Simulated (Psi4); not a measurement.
P2, charge +1, doublet, at a GFN2-xTB geometry (a state made from the parent by changing its charge; the spin is typed, not shown lowest).

Psi4 was given this input:
```
memory 2 GB

molecule mol {
1 2
P    -0.000000   -0.000000   -0.984938
P     0.000000    0.000000    0.984938
}

set {
  basis sto-3g
  reference uks
}

energy('wb97x-v')
print_variables()
```

Predict the number of basis functions from Psi4 with WB97X-V/STO-3G.

18

Estimate the nuclear repulsion energy that WB97X-V/STO-3G returns for this input.

60.4428 Eh

Predict the <S^2> from WB97X-V/STO-3G.

0.750

What is the computed total energy (WB97X-V/STO-3G)?

-674.5511 Eh

These values belong to the state on which the SCF converged, which isn't shown to be the lowest.
